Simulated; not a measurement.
The same path of C$_{2}$H$_{10}$SSi$_{2}$ (15 atoms, charge 0, multiplicity 1) was run twice with different band settings. Lost on the way: Si3–H9. Made: S2–H9.

The calculation used RKS revPBE-D4/STO-3G.

Relaxed end points:

```xyz
15
Properties=species:S:1:pos:R:3
C -1.514 0.740 2.052
S 0.276 0.821 1.658
Si 0.128 0.242 -0.403
C -0.477 -1.546 -0.572
Si 2.142 0.504 -1.396
H -1.652 1.070 3.101
H -1.927 -0.288 1.967
H -2.124 1.406 1.404
H -0.874 1.084 -1.060
H -0.574 -1.828 -1.637
H 0.221 -2.259 -0.098
H -1.467 -1.683 -0.101
H 2.586 1.891 -1.333
H 3.157 -0.320 -0.752
H 2.079 0.117 -2.800
```

```xyz
15
Properties=species:S:1:pos:R:3
C -1.633 0.786 1.888
S 0.090 0.739 1.207
Si -0.424 0.224 -1.091
C -0.362 -1.678 -0.674
Si 1.852 0.382 -1.545
H -1.662 1.367 2.831
H -1.933 -0.259 2.091
H -2.328 1.224 1.143
H 0.187 2.106 1.056
H -0.299 -2.254 -1.617
H 0.491 -2.007 -0.050
H -1.286 -2.021 -0.167
H 2.375 1.733 -1.334
H 2.752 -0.475 -0.769
H 2.159 0.084 -2.942
```

Common settings: movable images 7; climbing image yes; optimiser quadratic models (default); start path through a guess of the saddle point; force threshold 0.05 eV/Å; iteration limit 60; end points relaxed.

| run | spring |
| --- | --- |
| 1 | 5.0 eV/Å² |
| 2 | 20.0 eV/Å² |

**Question.** What does each run give, and how far can it be trusted?

**Answer.** Run 1: converged after 10 iterations, highest image 3.149 eV above the first end. Neighbouring images differ by up to 1.8 eV, so the band resolves the path poorly. A vibrational analysis at the climbing image gives one clearly imaginary mode, 625i cm⁻¹: a first-order saddle point.
Run 2: converged after 11 iterations, highest image 3.150 eV above the first end. Neighbouring images differ by up to 1.8 eV, so the band resolves the path poorly. Another band between the same ends (7 images) ends at a top of the same energy, where a vibrational analysis finds 1 clearly imaginary mode.
The orbitals stay closed-shell, which can raise the energy where a bond breaks towards radicals; this wasn't checked here. Limits of this set-up: minimal basis.

Wall times: revPBE-D4/STO-3G relaxation (2 runs, 15 atoms), 25 to 40 s each; revPBE-D4/STO-3G vibrational analysis, 2.2 min; revPBE-D4/STO-3G path search (2 runs, 15 atoms), 2.6 to 2.7 min each. They ran on one thread of Intel Xeon 6975P-C (Granite Rapids). Launch command: `dft run input.yaml --threads 1 --pin off --max-ram 2048MiB --backend cpu --events-out ev --progress --plain --runs-dir out`. This isn't a like-for-like benchmark. The hosts were shared, and the program was a development build.
